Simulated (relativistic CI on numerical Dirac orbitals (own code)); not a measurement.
## Inner-shell lines of Ag XVI

Computed by Dirac-Coulomb-Breit CI, orbitals from a KLI potential per configuration, model QED, valence Slater integrals scaled by 0.9 (own radial code, finite nucleus).

Configuration list (outside the closed core 1s2 2s2 3s2 3p6 3d10): 2p6 4s2 4p2, 2p5 4s2 4p2 4d, 2p5 4s2 4p2 5s, 2p5 4s2 4p2 5d, 2p5 4s 4p3 5s, 2p6 4s 4p3. Levels of other configurations are missing.

The table holds the strongest lines. The upper levels have an inner-shell vacancy. Auger decay, open to those above the ionisation limit, is not computed, and radiative decays to configurations outside the model are missing too. Absolute energies can be off by a few tenths of a per cent, so close lines can change order. LS names give the leading component, which can be well under half, for lower levels too. Brackets number the levels in order of energy.

```tsv
E (eV)	Upper	Lower	A (s⁻¹)	gA (s⁻¹)
3425.3	2p5 4s2 4p2 4d 3P°_2 [80]	2p6 4s2 4p2 1D_2 [4]	1.24e+13	6.18e+13
3425.7	2p5 4s2 4p2 4d 1D°_2 [52]	2p6 4s2 4p2 3P_2 [3]	1.63e+13	8.14e+13
3426.4	2p5 4s2 4p2 4d 3D°_2 [49]	2p6 4s2 4p2 3P_1 [2]	2.75e+13	1.37e+14
3426.6	2p5 4s2 4p2 4d 3D°_3 [55]	2p6 4s2 4p2 3P_2 [3]	8.35e+12	5.84e+13
3427.1	2p5 4s2 4p2 4d 3D°_3 [57]	2p6 4s2 4p2 3P_2 [3]	2.09e+13	1.46e+14
3427.2	2p5 4s2 4p2 4d 3D°_1 [30]	2p6 4s2 4p2 3P_0 [1]	1.91e+13	5.72e+13
3427.6	2p5 4s2 4p2 4d 1F°_3 [88]	2p6 4s2 4p2 1D_2 [4]	3.21e+13	2.25e+14
3429.7	2p5 4s2 4p2 4d 3S°_1 [69]	2p6 4s2 4p2 3P_2 [3]	2.03e+13	6.10e+13
3430.0	2p5 4s2 4p2 4d 1P°_1 [108]	2p6 4s2 4p2 1S_0 [5]	2.30e+13	6.91e+13
3433.1	2p5 4s2 4p2 4d 1P°_1 [106]	2p6 4s2 4p2 1D_2 [4]	2.42e+13	7.26e+13
3562.3	2p5 4s2 4p2 5d 3D°_1 [165]	2p6 4s2 4p2 3P_0 [1]	1.75e+13	5.24e+13
3562.9	2p5 4s2 4p2 5d 1D°_2 [233]	2p6 4s2 4p2 3P_2 [3]	1.33e+13	6.63e+13
3563.0	2p5 4s2 4p2 5d 3D°_3 [275]	2p6 4s2 4p2 1D_2 [4]	1.11e+13	7.76e+13
3563.1	2p5 4s2 4p2 5d 1F°_3 [235]	2p6 4s2 4p2 3P_2 [3]	8.67e+12	6.07e+13
3563.3	2p5 4s2 4p2 5d 1D°_2 [277]	2p6 4s2 4p2 1D_2 [4]	1.34e+13	6.70e+13
3563.8	2p5 4s2 4p2 5d 1P°_1 [279]	2p6 4s2 4p2 1D_2 [4]	1.72e+13	5.15e+13
3597.1	2p5 4s2 4p2 4d 3D°_3 [329]	2p6 4s2 4p2 3P_2 [3]	1.18e+13	8.28e+13
3597.3	2p5 4s2 4p2 4d 3D°_1 [313]	2p6 4s2 4p2 3P_0 [1]	2.35e+13	7.05e+13
3607.8	2p5 4s2 4p2 4d 3D°_3 [363]	2p6 4s2 4p2 1D_2 [4]	1.02e+13	7.16e+13
3735.8	2p5 4s2 4p2 5d 3F°_3 [455]	2p6 4s2 4p2 1D_2 [4]	7.58e+12	5.31e+13
```

The run behind this needed 3.7 s on one thread (processor not recorded).
